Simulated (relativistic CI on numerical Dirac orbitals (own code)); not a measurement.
## Mt4+ (6d5) in a crystal field

Calculated by Dirac-Coulomb-Breit CI, KLI orbitals optimised for each configuration, a model potential for QED, valence Slater integrals scaled by 0.8, one configuration in a parametric crystal field (own radial code).

Field parameters in Wybourne normalisation: D3d B²₀ = −7Dσ, B⁴₀ = −14Dq − 21Dτ, B⁴₃ = −14√(10/7) Dq. The field is a parameter set, without covalency.

S is read from ⟨S²⟩ = S(S + 1).

Levels (cm⁻¹, degeneracy): 0 (2), 14702 (2), 14877 (2), 19306 (2), 19450 (2), 26163 (2), 28852 (2), 29135 (2), 31413 (2), 32618 (2), 32684 (2), 33567 (2).

(1) Which field gives this pattern?
A. D3d, 10Dq = 27050, Dσ = -1200, Dτ = 130 cm⁻¹
B. D3d, 10Dq = 27050, Dσ = -110, Dτ = 130 cm⁻¹
C. D3d, 10Dq = 27050, Dσ = 550, Dτ = 130 cm⁻¹
D. D3d, 10Dq = 27050, Dσ = -760, Dτ = 130 cm⁻¹

Results:

(1) B. D3d, 10Dq = 27050, Dσ = -110, Dτ = 130 cm⁻¹, ground level with S = 0.84.
